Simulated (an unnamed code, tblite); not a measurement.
Cost and result up the ladder for C2H2Cl4S2Zn⁴⁻ (relaxed from a model of [ZnCl4(edt)]4-, whose bonding it doesn't keep) (11 atoms). Total charge -4; singlet. Geometry: PBE-D4/def2-SVPD, loosely relaxed.

```csv
atom,x (Å),y (Å),z (Å)
Zn1,-0.004,0.003,-0.028
Cl2,-17.816,1.906,-3.621
Cl3,11.127,-14.427,0.910
S4,-0.458,1.776,1.516
C5,0.933,2.765,1.066
C6,1.878,2.480,0.121
S7,1.965,1.047,-0.905
H8,1.033,3.716,1.620
H9,2.688,3.217,-0.033
Cl10,-1.709,-0.374,-1.642
Cl11,0.362,-2.111,0.997
```

The unnamed code on 4 threads of Arm Neoverse N1 on a shared host; xTB runs through tblite. Times are rough, summed over both states, and most runs start from the orbitals of an earlier one. PBE0-D4/def2-TZVPD serves as the yardstick here, not as an exact answer. The other state is a triplet.

The xTB rows come from tblite. A multiply charged anion in the gas phase is held together partly by the finite basis. In the singlet geometry the species has come apart into loosely held pieces. In the triplet geometry the species has come apart into loosely held pieces.

xTB has no spin-polarisation term.

```json
{"level": "GFN2-xTB", "functions": "68", "vertical triplet (eV)": "3.45", "difference from PBE0-D4/def2-TZVPD (eV)": "0.98", "remarks": "loose geometry (singlet), loose geometry (triplet)"}
{"level": "PBE-D4/def2-TZVPD (with forces)", "functions": "419", "vertical triplet (eV)": "2.23", "difference from PBE0-D4/def2-TZVPD (eV)": "-0.24", "remarks": "HOMO above zero (singlet), HOMO above zero (triplet), loose geometry (singlet), loose geometry (triplet)"}
{"level": "PBE0-D4/def2-TZVPD", "functions": "419", "vertical triplet (eV)": "2.47", "difference from PBE0-D4/def2-TZVPD (eV)": "0.00", "remarks": "HOMO above zero (singlet), HOMO above zero (triplet), loose geometry (singlet), loose geometry (triplet)"}
{"level": "GFN1-xTB", "functions": "70", "vertical triplet (eV)": "3.58", "difference from PBE0-D4/def2-TZVPD (eV)": "1.11", "remarks": "loose geometry (singlet), loose geometry (triplet)"}
{"level": "r2SCAN-D4/def2-TZVPD", "functions": "419", "vertical triplet (eV)": "2.40", "difference from PBE0-D4/def2-TZVPD (eV)": "-0.07", "remarks": "HOMO above zero (singlet), HOMO above zero (triplet), loose geometry (singlet), loose geometry (triplet)"}
```

Estimate how long each takes.

PBE-D4/def2-TZVPD (with forces) 58 s; r2SCAN-D4/def2-TZVPD 3.4 min; PBE0-D4/def2-TZVPD 6 min. On shared hardware such times vary by a factor of up to 3.
